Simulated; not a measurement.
**Nudged elastic band run: CH7BFN**

input.yaml

```yaml
crystal:
  periodic: [false, false, false]
  atoms:
    - { symbol: B, position_ang: [0.060526, -0.180609, -0.492199] }
    - { symbol: F, position_ang: [0.165053, 0.230372, 0.779684] }
    - { symbol: "N", position_ang: [1.245439, -0.514439, -1.150187] }
    - { symbol: H, position_ang: [2.137037, -0.453939, -0.70258] }
    - { symbol: H, position_ang: [1.277156, -0.830162, -2.09567] }
    - { symbol: C, position_ang: [-1.379761, -0.251282, -1.136028] }
    - { symbol: H, position_ang: [-2.015284, -0.923231, -0.552096] }
    - { symbol: H, position_ang: [-1.851405, 0.735013, -1.100414] }
    - { symbol: H, position_ang: [-1.379847, -0.59388, -2.1722] }
    - { symbol: H, position_ang: [0.151736, 2.9572, 2.950769] }
    - { symbol: H, position_ang: [0.14855, 2.350457, 2.51442] }
basis:
  gaussian: { orbitals: def2-SVP }
hamiltonian:
  xc: hf
neb:
  order_check: false
  images: 7
  f_tol: 0.03
  max_iterations: 60
  final_atoms:
    - { symbol: B, position_ang: [0.16581438, 0.4736776, -0.60902021] }
    - { symbol: F, position_ang: [-0.29457237, 0.89672246, 2.51428173] }
    - { symbol: "N", position_ang: [1.29918828, -0.2723404, -0.91328832] }
    - { symbol: H, position_ang: [1.25858787, -1.17814515, -1.33364] }
    - { symbol: H, position_ang: [2.22792493, 0.03988553, -0.7214718] }
    - { symbol: C, position_ang: [-1.31051973, -0.01518704, -0.89768337] }
    - { symbol: H, position_ang: [-1.36352272, -1.00174125, -1.36393912] }
    - { symbol: H, position_ang: [-1.88011709, -0.04856867, 0.03584185] }
    - { symbol: H, position_ang: [-1.82507115, 0.69812676, -1.54901045] }
    - { symbol: H, position_ang: [0.35107052, 1.55990429, -0.09928972] }
    - { symbol: H, position_ang: [-0.06958292, 1.37316585, 1.7807184] }
  initial_path:
    images:
      - { positions_ang: [[0.060526, -0.180609, -0.492199], [0.165053, 0.230372, 0.779684], [1.245439, -0.514439, -1.150187], [2.137037, -0.453939, -0.70258], [1.277156, -0.830162, -2.09567], [-1.379761, -0.251282, -1.136028], [-2.015284, -0.923231, -0.552096], [-1.851405, 0.735013, -1.100414], [-1.379847, -0.59388, -2.1722], [0.151736, 2.9572, 2.950769], [0.14855, 2.350457, 2.51442]] }
      - { positions_ang: [[0.04401658, -0.12662864, -0.36233687], [0.12849957, 0.23786653, 1.00522265], [1.26512394, -0.41762732, -1.05074931], [2.03987747, -0.61294676, -0.7474048], [1.41020082, -0.44150863, -1.86080203], [-1.38517715, -0.19159794, -1.04030816], [-2.0105919, -0.91206291, -0.51288973], [-1.87953424, 0.7826578, -0.96636555], [-1.33831108, -0.4748861, -2.08965921], [0.14553574, 2.59137819, 2.28835035], [0.13956025, 2.0908558, 2.18044167]] }
      - { positions_ang: [[0.02750716, -0.07264829, -0.23247475], [0.09194614, 0.24536105, 1.2307613], [1.28480888, -0.32081564, -0.95131162], [1.94271794, -0.77195452, -0.7922296], [1.54324563, -0.05285525, -1.62593405], [-1.3905933, -0.13191387, -0.94458832], [-2.0058998, -0.90089483, -0.47368347], [-1.90766347, 0.8303026, -0.8323171], [-1.29677516, -0.3558922, -2.00711842], [0.13933548, 2.22555637, 1.6259317], [0.13057051, 1.8312546, 1.84646333]] }
      - { positions_ang: [[0.01099774, -0.01866793, -0.10261262], [0.05539271, 0.25285558, 1.45629995], [1.30449381, -0.22400397, -0.85187394], [1.84555841, -0.93096229, -0.8370544], [1.67629045, 0.33579812, -1.39106608], [-1.39600945, -0.07222981, -0.84886848], [-2.0012077, -0.88972674, -0.4344772], [-1.93579271, 0.87794739, -0.69826865], [-1.25523924, -0.2368983, -1.92457763], [0.13313522, 1.85973456, 0.96351305], [0.12158076, 1.5716534, 1.512485]] }
      - { positions_ang: [[-0.00551167, 0.03531242, 0.02724951], [0.01883928, 0.2603501, 1.6818386], [1.32417875, -0.12719229, -0.75243625], [1.74839888, -1.08997005, -0.8818792], [1.80933527, 0.72445149, -1.1561981], [-1.4014256, -0.01254575, -0.75314864], [-1.99651561, -0.87855866, -0.39527094], [-1.96392195, 0.92559219, -0.5642202], [-1.21370332, -0.11790441, -1.84203685], [0.12693496, 1.49391275, 0.3010944], [0.11259101, 1.3120522, 1.17850666]] }
      - { positions_ang: [[0.03731984, 0.14490372, -0.13181792], [-0.05951363, 0.41944319, 1.88994939], [1.31793113, -0.16347931, -0.79264926], [1.62594613, -1.11201382, -0.9948194], [1.91398268, 0.55331, -1.04751653], [-1.37869913, -0.01320607, -0.78928232], [-1.83826738, -0.9093543, -0.63743798], [-1.94297073, 0.68205198, -0.41420469], [-1.36654528, 0.08610339, -1.76878025], [0.18296885, 1.51041063, 0.20099837], [0.06704753, 1.32733061, 1.3290596]] }
      - { positions_ang: [[0.08015135, 0.25449501, -0.29088535], [-0.13786654, 0.57853628, 2.09806017], [1.31168352, -0.19976634, -0.83286228], [1.50349338, -1.1340576, -1.1077596], [2.0186301, 0.38216851, -0.93883495], [-1.35597266, -0.01386639, -0.825416], [-1.68001916, -0.94014995, -0.87960503], [-1.92201952, 0.43851176, -0.26418918], [-1.51938724, 0.29011118, -1.69552365], [0.23900274, 1.52690852, 0.10090234], [0.02150404, 1.34260902, 1.47961253]] }
      - { positions_ang: [[0.12298287, 0.3640863, -0.44995278], [-0.21621946, 0.73762937, 2.30617095], [1.3054359, -0.23605337, -0.8730753], [1.38104062, -1.15610137, -1.2206998], [2.12327751, 0.21102702, -0.83015338], [-1.3332462, -0.01452671, -0.86154969], [-1.52177094, -0.9709456, -1.12177207], [-1.9010683, 0.19497155, -0.11417367], [-1.67222919, 0.49411897, -1.62226705], [0.29503663, 1.5434064, 0.00080631], [-0.02403944, 1.35788744, 1.63016547]] }
      - { positions_ang: [[0.16581438, 0.4736776, -0.60902021], [-0.29457237, 0.89672246, 2.51428173], [1.29918828, -0.2723404, -0.91328832], [1.25858787, -1.17814515, -1.33364], [2.22792493, 0.03988553, -0.7214718], [-1.31051973, -0.01518704, -0.89768337], [-1.36352272, -1.00174125, -1.36393912], [-1.88011709, -0.04856867, 0.03584185], [-1.82507115, 0.69812676, -1.54901045], [0.35107052, 1.55990429, -0.09928972], [-0.06958292, 1.37316585, 1.7807184]] }
```

Launched with:

```bash
$ dft run input.yaml --threads 1 --pin off --max-ram 2048MiB --backend cpu --events-out ev --progress --plain --runs-dir out
```

Output, in part (warnings, iteration lines):

```
NEB end point (image 0): max|allowed force component| = 1.201e-2 eV/Å (the criterion of neb.relax_end_points is 1.000e-2)
NEB end point (image 8): max|allowed force component| = 5.596e-3 eV/Å (the criterion of neb.relax_end_points is 1.000e-2)
NEB iter   1: max|band force component| = 3.153e1 eV/Å  barrier→ = 9.2275 eV  barrier← = 8.0054 eV  Δτ_max = 0.2000 Å  (315 SCF iters)
NEB iter   2: max|band force component| = 4.684e0 eV/Å  barrier→ = 3.8536 eV  barrier← = 2.6315 eV  Δτ_max = 0.2000 Å  (225 SCF iters)
NEB iter   3: max|band force component| = 2.578e0 eV/Å  barrier→ = 3.4261 eV  barrier← = 2.2040 eV  Δτ_max = 0.2000 Å  (226 SCF iters)
NEB iter   4: max|band force component| = 2.607e0 eV/Å  barrier→ = 2.8238 eV  barrier← = 1.6017 eV  Δτ_max = 0.2000 Å  (227 SCF iters)
NEB iter   5: max|band force component| = 1.139e1 eV/Å  barrier→ = 2.6231 eV  barrier← = 1.4011 eV  Δτ_max = 0.1007 Å  (229 SCF iters)
NEB iter   6: max|band force component| = 1.452e0 eV/Å  barrier→ = 2.2038 eV  barrier← = 0.9817 eV  Δτ_max = 0.1563 Å  (234 SCF iters)
NEB iter   7: max|band force component| = 1.445e0 eV/Å  barrier→ = 2.1911 eV  barrier← = 0.9690 eV  Δτ_max = 0.1920 Å  (234 SCF iters)
NEB iter   8: max|band force component| = 7.512e-1 eV/Å  barrier→ = 1.9734 eV  barrier← = 0.7513 eV  Δτ_max = 0.2000 Å  (236 SCF iters)
NEB iter   9: max|band force component| = 1.084e0 eV/Å  barrier→ = 1.7607 eV  barrier← = 0.5386 eV  Δτ_max = 0.1000 Å  (234 SCF iters)
NEB iter  10: max|band force component| = 2.016e0 eV/Å  barrier→ = 1.7026 eV  barrier← = 0.4805 eV  Δτ_max = 0.0505 Å  (234 SCF iters)
NEB iter  11: max|band force component| = 6.753e-1 eV/Å  barrier→ = 1.6666 eV  barrier← = 0.4445 eV  Δτ_max = 0.1013 Å  (224 SCF iters)
NEB iter  12: max|band force component| = 5.351e-1 eV/Å  barrier→ = 1.5764 eV  barrier← = 0.3543 eV  Δτ_max = 0.2000 Å  (221 SCF iters)
NEB iter  13: max|band force component| = 7.223e-1 eV/Å  barrier→ = 1.4475 eV  barrier← = 0.2254 eV  Δτ_max = 0.1002 Å  (233 SCF iters)
NEB iter  14: max|band force component| = 6.932e-1 eV/Å  barrier→ = 1.4483 eV  barrier← = 0.2262 eV  Δτ_max = 0.0998 Å  (233 SCF iters)
NEB iter  15: max|band force component| = 7.095e-1 eV/Å  barrier→ = 1.5578 eV  barrier← = 0.3357 eV  Δτ_max = 0.0997 Å  (239 SCF iters)
NEB iter  16: max|band force component| = 6.737e-1 eV/Å  barrier→ = 1.6841 eV  barrier← = 0.4620 eV  Δτ_max = 0.1967 Å  (239 SCF iters)
NEB iter  17: max|band force component| = 5.918e-1 eV/Å  barrier→ = 1.6018 eV  barrier← = 0.3797 eV  Δτ_max = 0.1941 Å  (237 SCF iters)
NEB iter  18: max|band force component| = 7.257e-1 eV/Å  barrier→ = 1.4045 eV  barrier← = 0.1824 eV  Δτ_max = 0.0483 Å  (238 SCF iters)
NEB iter  19: max|band force component| = 6.085e-1 eV/Å  barrier→ = 1.4377 eV  barrier← = 0.2157 eV  Δτ_max = 0.0999 Å  (224 SCF iters)
NEB iter  20: max|band force component| = 1.819e0 eV/Å  barrier→ = 1.4301 eV  barrier← = 0.2080 eV  CI = image 4  Δτ_max = 0.1014 Å  (216 SCF iters)
NEB iter  21: max|band force component| = 2.049e0 eV/Å  barrier→ = 1.7412 eV  barrier← = 0.5191 eV  CI = image 4  Δτ_max = 0.1970 Å  (229 SCF iters)
NEB iter  22: max|band force component| = 2.452e0 eV/Å  barrier→ = 2.3346 eV  barrier← = 1.1126 eV  CI = image 4  Δτ_max = 0.1962 Å  (222 SCF iters)
NEB iter  23: max|band force component| = 2.143e0 eV/Å  barrier→ = 3.1148 eV  barrier← = 1.8927 eV  CI = image 4  Δτ_max = 0.1989 Å  (225 SCF iters)
NEB iter  24: max|band force component| = 1.783e0 eV/Å  barrier→ = 3.4855 eV  barrier← = 2.2634 eV  CI = image 4  Δτ_max = 0.1997 Å  (227 SCF iters)
NEB iter  25: max|band force component| = 9.692e-1 eV/Å  barrier→ = 3.2564 eV  barrier← = 2.0343 eV  CI = image 4  Δτ_max = 0.1999 Å  (229 SCF iters)
NEB iter  26: max|band force component| = 8.353e-1 eV/Å  barrier→ = 3.1769 eV  barrier← = 1.9548 eV  CI = image 4  Δτ_max = 0.2000 Å  (231 SCF iters)
NEB iter  27: max|band force component| = 5.995e-1 eV/Å  barrier→ = 3.1528 eV  barrier← = 1.9307 eV  CI = image 4  Δτ_max = 0.1998 Å  (231 SCF iters)
NEB iter  28: max|band force component| = 4.449e-1 eV/Å  barrier→ = 3.1353 eV  barrier← = 1.9132 eV  CI = image 4  Δτ_max = 0.1998 Å  (235 SCF iters)
NEB iter  29: max|band force component| = 3.084e-1 eV/Å  barrier→ = 3.1209 eV  barrier← = 1.8988 eV  CI = image 4  Δτ_max = 0.1999 Å  (238 SCF iters)
NEB iter  30: max|band force component| = 3.643e-1 eV/Å  barrier→ = 3.1137 eV  barrier← = 1.8916 eV  CI = image 4  Δτ_max = 0.1000 Å  (230 SCF iters)
NEB iter  31: max|band force component| = 3.232e-1 eV/Å  barrier→ = 3.1099 eV  barrier← = 1.8879 eV  CI = image 4  Δτ_max = 0.1000 Å  (235 SCF iters)
NEB iter  32: max|band force component| = 2.399e-1 eV/Å  barrier→ = 3.1068 eV  barrier← = 1.8848 eV  CI = image 4  Δτ_max = 0.1000 Å  (232 SCF iters)
NEB iter  33: max|band force component| = 3.038e-1 eV/Å  barrier→ = 3.1052 eV  barrier← = 1.8831 eV  CI = image 4  Δτ_max = 0.0500 Å  (233 SCF iters)
NEB iter  34: max|band force component| = 2.809e-1 eV/Å  barrier→ = 3.1039 eV  barrier← = 1.8818 eV  CI = image 4  Δτ_max = 0.0506 Å  (230 SCF iters)
NEB iter  35: max|band force component| = 3.418e-1 eV/Å  barrier→ = 3.1032 eV  barrier← = 1.8811 eV  CI = image 4  Δτ_max = 0.0250 Å  (239 SCF iters)
NEB iter  36: max|band force component| = 2.893e-1 eV/Å  barrier→ = 3.1028 eV  barrier← = 1.8808 eV  CI = image 4  Δτ_max = 0.0251 Å  (245 SCF iters)
NEB iter  37: max|band force component| = 2.934e-1 eV/Å  barrier→ = 3.1027 eV  barrier← = 1.8806 eV  CI = image 4  Δτ_max = 0.0250 Å  (236 SCF iters)
NEB iter  38: max|band force component| = 3.165e-1 eV/Å  barrier→ = 3.1026 eV  barrier← = 1.8805 eV  CI = image 4  Δτ_max = 0.0502 Å  (226 SCF iters)
NEB iter  39: max|band force component| = 3.437e-1 eV/Å  barrier→ = 3.1025 eV  barrier← = 1.8805 eV  CI = image 4  Δτ_max = 0.1007 Å  (224 SCF iters)
NEB iter  40: max|band force component| = 3.408e-1 eV/Å  barrier→ = 3.1025 eV  barrier← = 1.8804 eV  CI = image 4  Δτ_max = 0.1007 Å  (219 SCF iters)
NEB iter  41: max|band force component| = 2.860e-1 eV/Å  barrier→ = 3.1025 eV  barrier← = 1.8804 eV  CI = image 4  Δτ_max = 0.0999 Å  (222 SCF iters)
NEB iter  42: max|band force component| = 9.481e-1 eV/Å  barrier→ = 3.1025 eV  barrier← = 1.8804 eV  CI = image 4  Δτ_max = 0.0502 Å  (226 SCF iters)
NEB iter  43: max|band force component| = 4.233e-1 eV/Å  barrier→ = 3.1025 eV  barrier← = 1.8804 eV  CI = image 4  Δτ_max = 0.1001 Å  (228 SCF iters)
NEB iter  44: max|band force component| = 6.382e-1 eV/Å  barrier→ = 3.1025 eV  barrier← = 1.8804 eV  CI = image 4  Δτ_max = 0.0501 Å  (223 SCF iters)
NEB iter  45: max|band force component| = 7.030e-1 eV/Å  barrier→ = 3.1025 eV  barrier← = 1.8804 eV  CI = image 4  Δτ_max = 0.0502 Å  (222 SCF iters)
NEB iter  46: max|band force component| = 7.775e-1 eV/Å  barrier→ = 3.1025 eV  barrier← = 1.8804 eV  CI = image 4  Δτ_max = 0.1004 Å  (215 SCF iters)
NEB iter  47: max|band force component| = 1.174e0 eV/Å  barrier→ = 3.1025 eV  barrier← = 1.8804 eV  CI = image 4  Δτ_max = 0.1984 Å  (221 SCF iters)
NEB iter  48: max|band force component| = 1.515e0 eV/Å  barrier→ = 3.1025 eV  barrier← = 1.8804 eV  CI = image 4  Δτ_max = 0.1962 Å  (221 SCF iters)
NEB iter  49: max|band force component| = 2.020e0 eV/Å  barrier→ = 3.1025 eV  barrier← = 1.8804 eV  CI = image 4  Δτ_max = 0.2000 Å  (219 SCF iters)
NEB iter  50: max|band force component| = 1.981e0 eV/Å  barrier→ = 3.1025 eV  barrier← = 1.8804 eV  CI = image 4  Δτ_max = 0.2000 Å  (219 SCF iters)
NEB iter  51: max|band force component| = 1.911e0 eV/Å  barrier→ = 3.1025 eV  barrier← = 1.8804 eV  CI = image 4  Δτ_max = 0.2000 Å  (218 SCF iters)
NEB iter  52: max|band force component| = 1.272e0 eV/Å  barrier→ = 3.1025 eV  barrier← = 1.8804 eV  CI = image 4  Δτ_max = 0.2000 Å  (218 SCF iters)
NEB iter  53: max|band force component| = 2.246e-1 eV/Å  barrier→ = 3.1025 eV  barrier← = 1.8804 eV  CI = image 4  Δτ_max = 0.1997 Å  (218 SCF iters)
NEB iter  54: max|band force component| = 7.186e-1 eV/Å  barrier→ = 3.1025 eV  barrier← = 1.8804 eV  CI = image 4  Δτ_max = 0.1000 Å  (220 SCF iters)
NEB iter  55: max|band force component| = 5.556e-1 eV/Å  barrier→ = 3.1025 eV  barrier← = 1.8804 eV  CI = image 4  Δτ_max = 0.1003 Å  (220 SCF iters)
NEB iter  56: max|band force component| = 2.489e-1 eV/Å  barrier→ = 3.1025 eV  barrier← = 1.8804 eV  CI = image 4  Δτ_max = 0.2000 Å  (221 SCF iters)
NEB iter  57: max|band force component| = 4.134e-1 eV/Å  barrier→ = 3.1025 eV  barrier← = 1.8804 eV  CI = image 4  Δτ_max = 0.0989 Å  (211 SCF iters)
NEB iter  58: max|band force component| = 2.381e-1 eV/Å  barrier→ = 3.1025 eV  barrier← = 1.8804 eV  CI = image 4  Δτ_max = 0.0948 Å  (211 SCF iters)
NEB iter  59: max|band force component| = 3.308e-1 eV/Å  barrier→ = 3.1025 eV  barrier← = 1.8804 eV  CI = image 4  Δτ_max = 0.0510 Å  (222 SCF iters)
NEB iter  60: max|band force component| = 5.380e-2 eV/Å  barrier→ = 3.1025 eV  barrier← = 1.8804 eV  CI = image 4  Δτ_max = 0.0557 Å  (217 SCF iters)
Error: NEB band did not converge after 60 iterations: max|band force component| = 5.38e-2 eV/Å (threshold 3.0e-2); raise `neb.max_iterations` in a new run, which can start from the last band evaluated (`neb.initial_path`, with `crystal.atoms` and `neb.final_atoms` set to its first and last images), …
```

The run ended unconverged. The band didn't meet its force threshold, so its energies are provisional: the largest band force was still 0.05 eV/Å, and over the last iterations the top stayed at 3.10 eV. Neighbouring images lie up to 2.8 Å apart, so the band is torn or far too coarse. The orbitals stay closed-shell, which can raise the energy where a bond breaks towards radicals; this wasn't checked here.

Final band (atoms are numbered from 1 in the order of the input):

```csv
image,path coordinate (Å),energy (eV),B1–F2 (Å),H10–H11 (Å),B1–H10 (Å)
0,0.00,0.00,1.34,0.75,4.66
1,2.82,0.02,1.34,0.75,3.66
2,5.64,0.03,1.34,0.75,3.82
3,8.45,0.01,1.34,0.75,3.76
4,11.27,3.10,1.71,0.97,1.39
5,11.89,1.72,2.27,1.44,1.23
6,12.51,1.29,2.80,1.81,1.21
7,13.13,1.23,3.08,1.97,1.21
8,13.75,1.22,3.19,1.94,1.21
```

Run time: 8.5 min on 1 thread of Arm Neoverse V2 (shared host), peak memory 0.17 GiB.
